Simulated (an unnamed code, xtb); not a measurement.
## A geometry optimisation of CF2Si− with r2SCAN-D4/def2-SVPD

The starting geometry of this gas-phase doublet has its atoms placed at random.

```csv
atom,x (Å),y (Å),z (Å)
C,1.4554,-0.1974,-1.0657
F,0.0445,-1.6141,-0.1982
F,0.0367,-0.1962,0.8376
Si,-0.4780,0.3674,-1.0255
```

Q: One run relaxed it with r2SCAN-D4/def2-SVPD. What is a likely outcome?

A: It ends as a structure given below by its coordinates. Distances that change by over a tenth: C1–Si4 (2.01 → 1.75 Å). Contacts that close: F2–Si4 (2.21 → 1.68 Å), F3–Si4 (2.01 → 1.68 Å).

The energy falls by 5.87 eV over 12 steps:

| step | E − E(last) (eV) |
| --- | --- |
| 1 | 5.865 |
| 2 | 3.219 |
| 3 | 1.957 |
| 5 | 0.628 |
| 6 | 0.366 |
| 7 | 0.340 |
| 8 | 0.057 |
| 10 | 0.001 |
| 11 | 0.000 |
| 12 | 0.000 |

Final geometry (Å):

```xyz
4

C     1.6126    0.2445   -1.4818
F    -0.5748   -1.7691   -0.5024
F    -0.3338    0.2506    0.9700
Si    0.3547   -0.3663   -0.4376
```

From the same start GFN2-xTB ends elsewhere, differing in C1–F2 (1.51 against 3.13 Å here), F2–Si4 (2.76 against 1.68 Å here).

From so rough a start the end depends on the optimiser's path, so another program may land elsewhere. No frequencies were run, so the end isn't proven a minimum. Open shells are spin-unrestricted. Run with the unnamed code, 6.3 min on 1 thread of AMD EPYC (Zen 3), with other jobs on the host.
